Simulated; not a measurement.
Results of a calculation; reference values are marked as such.
Kinetic energies: the exact non-interacting value of the Kohn-Sham orbitals and orbital-free approximations, as 100 (|E| - |E exact|)/|E exact|, negative where the magnitude is too small. Species: B3+ [He]; Po4+ [Hg]; Be2+ [He]. Code: a radial shooting solver on a logarithmic mesh with Libxc functionals. Model: non-relativistic Kohn-Sham, PBE, spin-polarised, spherical densities, point nucleus. Every spin shell is full or empty, so the densities are truly spherical. Functionals are evaluated on that one density, not self-consistently.

| functional | B3+ | Po4+ | Be2+ |
|---|---|---|---|
| exact (hartree) | 21.9369 | 20672.5 | 13.5758 |
| Thomas-Fermi | -9.15 | -4.53 | -9.43 |
| von Weizsacker | 0.00 | -65.17 | 0.00 |
| TF + vW/9 | +1.96 | -0.66 | +1.68 |
| TF + vW/5 | +10.85 | +2.43 | +10.57 |
| Perdew 92 | +1.98 | -0.66 | +1.70 |
| Thakkar | +1.76 | -0.78 | +1.51 |
| PG1 | +54.06 | +12.19 | +53.65 |
| DePristo-Kress | +2.00 | -0.19 | +1.67 |
| Ernzerhof | +5.66 | -0.46 | +5.30 |

Cost: 3 timed runs behind this took 0.12 to 0.42 s of wall time each, on one thread (processor not recorded).
